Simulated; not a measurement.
Consider the cleavage of the Si–Ge bond: `[F][Ge]1([SiH3])[BH][CH2]1` + `CB(C)N` → `CB(C)N[SiH3]` + `[F][GeH]1[BH][CH2]1`.

Gas-phase electronic energies from the program, PBE0-D4/def2-TZVP geometries. CBS: MP2 limit from def2 TZ/QZ plus the TZ coupled-cluster correction, frozen cores. DFT in def2-TZVPP. B3LYP here is the variant with VWN-RPA as its local correlation; programs differ in this. For Ge outer-core shells are correlated without core-valence functions, which leaves a few kJ/mol of doubt a bond. Scalar relativity is left out up to krypton. One conformer a species, not always the lowest.

| level | ΔE (kcal/mol) | difference from CCSD(T)/CBS |
| --- | --- | --- |
| PBE-D4 | 0.9 | 4.1 |
| ωB97X-V | -3.3 | -0.1 |
| ωB97M-V | -3.7 | -0.5 |
| B3LYP | -2.0 | 1.2 |
| RPA@PBE/def2-TZVPP | -4.0 | -0.8 |
| CCSD(T)/def2-SVP | -3.5 | -0.3 |
| HF/def2-TZVPP | -6.7 | -3.5 |
| MP2/def2-TZVPP | -4.4 | -1.2 |
| CCSD(T)/def2-TZVPP | -3.6 | -0.4 |
| MP2/CBS(def2) | -4.0 | -0.8 |
| CCSD(T)/CBS | -3.2 | 0 |

What do rigid-rotor, harmonic-oscillator terms from PBE0-D4/def2-TZVP frequencies (298.15 K, 1 bar) make of the CCSD(T)/CBS value? (Best estimate.)

The calculation gave: ΔZPE = -1.6 kcal/mol, ΔH = -5.1 kcal/mol, ΔS = 2 J/(mol·K), ΔG = -5.2 kcal/mol.

Largest T1 diagnostic among the species: 0.014.

From r2SCAN to r2SCAN0 (25 % exact exchange), in def2-TZVPP and without D4, ΔE moves by −0.7 kcal/mol. Leaving LDA and LC-ωPBE aside and taking each functional with its dispersion term where it has one, the values, not all of them listed here, spread over 4.9 kcal/mol, from BHLYP-D4 to PBE-D4. LDA lies −1.4 kcal/mol from PBE without D4.

CCSD(T)/CBS has its own doubt, a few kJ/mol and more with outer-core shells, so smaller differences from it don't rank the levels.

Wall times of runs on species here (8 to 15 atoms): LC-wPBE/def2-TZVPP single point (3 runs), 2.4 to 4.9 s each; BHLYP-D4/def2-TZVPP single point (4 runs), 2.8 to 4.4 s each; CCSD(T)/def2-SVP single point (4 runs), 4.7 to 8.5 s each; B97M-V/def2-TZVPP single point (4 runs), 6.5 to 10 s each; PBE0-D4/def2-TZVP relaxation (4 runs), 30 to 67 s each; PBE0-D4/def2-TZVP vibrational analysis (4 runs), 1.7 to 4.8 min each. They ran on 2 to 4 threads of Arm Neoverse V2 or Intel Xeon Platinum 8488C (where recorded). Some hosts were shared, and the program was a development build.
